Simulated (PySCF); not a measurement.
PySCF input:

```python
from pyscf import gto, scf, dft

mol = gto.M(
    atom='''
    B    -0.78702165   -0.07364242   -0.22743034
    N     0.62685766   -0.01379380    0.05455992
    H    -1.46393857   -0.58590109    0.67348775
    H    -1.34791632    1.02958718   -0.25110516
    H     1.02167315    0.43014852    0.87977821
    H     1.33728634   -0.40906593   -0.54692852
    ''',
    basis='def2-tzvpd',
    charge=0,
    spin=2,
    verbose=4,
)

mf = dft.UKS(mol, xc='m062x').density_fit(auxbasis='def2-universal-jkfit')
mf.grids.level = 4
mf.conv_tol = 1e-9
mf.max_cycle = 100
mf.max_memory = 1500
mf.kernel()
if not mf.converged:
    mf = mf.newton()
    mf.kernel(mf.make_rdm1())
for _ in range(2):
    mo, _, stable, _ = mf.stability(return_status=True)
    if stable:
        break
    mf.kernel(mf.make_rdm1(mo, mf.mo_occ))
mf.analyze()
```

Problem. Predict the final energy.

Solution. -81.86741 Eh (M06-2X/def2-TZVPD).
